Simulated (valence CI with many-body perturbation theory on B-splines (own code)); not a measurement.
## Ladder of approximations for Cn72+

Calculated by relativistic CI+MBPT: four valence electrons over a frozen Dirac-Fock core [Kr], radial functions for each j: 9 s, 9 p, 10 d, 8 f, 5 g, 3 h, 1 i, with the one-electron correlation potential Σ1, the two-electron term Σ2, the three-electron term Σ3, Breit, model QED; selected CI, second order for the rest (own B-spline code, finite nucleus).

No measured spectrum was set against this ion. As an estimate, large intervals hold to a few tenths of a per cent, small ones and those within an open d or f shell to about a per cent. The list stops below the first excitations out of the core. Only levels of the ground parity were solved; by the run's estimate the other parity begins above the list, which can be wrong where configurations are misplaced. The start configuration was taken from a lighter ion of the sequence.

Each rung adds one term. CI alone is the Dirac-Coulomb CI over the frozen core; QED comes last and gives the full result, which names the levels. Energies are above (4d3/2^4) J=0 on the same rung, in eV.

Levels are named by their leading jj configuration (3d3/2^4 stands for four electrons in 3d with j = 3/2), which in mixed levels can hold well under half, so a name can repeat and another be missing.

```json
{"Level": "(4d3/2^3 4d5/2) J=1", "CI alone": "153.31", "+ Σ1": "153.63", "+ Σ2": "153.95", "+ Σ3": "154.01", "+ Breit": "151.71", "Full": "152.03"}
{"Level": "(4d3/2^3 4d5/2) J=4", "CI alone": "163.21", "+ Σ1": "163.53", "+ Σ2": "163.44", "+ Σ3": "163.41", "+ Breit": "160.38", "Full": "160.70"}
{"Level": "(4d3/2^3 4d5/2) J=2", "CI alone": "165.66", "+ Σ1": "165.98", "+ Σ2": "165.98", "+ Σ3": "165.96", "+ Breit": "163.35", "Full": "163.67"}
{"Level": "(4d3/2^3 4d5/2) J=3", "CI alone": "167.78", "+ Σ1": "168.10", "+ Σ2": "167.97", "+ Σ3": "167.91", "+ Breit": "165.25", "Full": "165.57"}
```

(1) How does the ionisation energy move along the ladder, and which term matters most?

Results:

(1) CI alone 5589.6, + Σ1 5593.0, + Σ2 5596.3, + Σ3 5596.1, + Breit 5589.5, + QED 5589.8 eV. The largest step is Breit, -6.6 eV.

Cost: the run behind this took 78 s of wall time on one thread of Arm Neoverse V1. The host was shared with other jobs, which can slow a run.
